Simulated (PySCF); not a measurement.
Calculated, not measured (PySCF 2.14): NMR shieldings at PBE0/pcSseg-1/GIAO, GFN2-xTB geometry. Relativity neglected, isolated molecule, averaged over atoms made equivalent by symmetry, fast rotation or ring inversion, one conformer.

References, each an isolated molecule treated in the same way: TMS for ¹H (31.72 ppm) and ¹³C (186.93 ppm). Shifts are as computed. Against solution values, carbons near 30 ppm lie about +3 ppm off and those near 130 ppm about +5 ppm. Of 1211 compounds with measured shifts, 218 miss one by over three times the rms of a fit or turn the order of signals round; such compounds aren't used in these exercises. OH and NH positions are gas-phase values without hydrogen bonding to other molecules.

Question: Order these molecules by the shift of their most shielded carbon-bound hydrogen, lowest δ first.
A. CN1CC[SiH2]1
B. C=CPc1cccc(F)c1
C. C=Cc1cc(C)ccc1O
D. C=C(C#CC)C(C)(C)C

Answer: D (1.16 ppm, hydrogen on a methyl carbon), A (1.51 ppm, hydrogen on an sp3 CH2 bonded to Si), C (2.42 ppm, hydrogen on a methyl carbon on an aromatic ring), B (5.81 ppm, hydrogen on a terminal =CH2 carbon).

Question: Order these molecules by the shift of their most shielded carbon, lowest δ first.
A. C=C(C#CC)C(C)(C)C
B. C=Cc1cc(C)ccc1O
C. C=CPc1cccc(F)c1

Answer: A (5.6 ppm, propargylic methyl carbon), B (23.2 ppm, methyl carbon on an aromatic ring), C (119.8 ppm, aromatic CH).

Question: How many ¹³C and ¹H signals does each give (equivalence by symmetry and fast rotation, but not about amide C–N or C=N bonds)? `C=CPc1cccc(F)c1`, `CN1CC[SiH2]1`, `C=C(C#CC)C(C)(C)C`, `C=Cc1cc(C)ccc1O`

Answer: C=CPc1cccc(F)c1: 8 C, 8 H; CN1CC[SiH2]1: 3 C, 4 H; C=C(C#CC)C(C)(C)C: 7 C, 4 H; C=Cc1cc(C)ccc1O: 9 C, 8 H.

Run times: 4 timed runs behind this (PBE0/pcSseg-1 NMR shielding; inputs of 14 to 23 atoms) needed 20 to 51 s of wall time each, on one thread of Arm Neoverse V1 (where recorded). Some hosts were shared, so the times are rough.
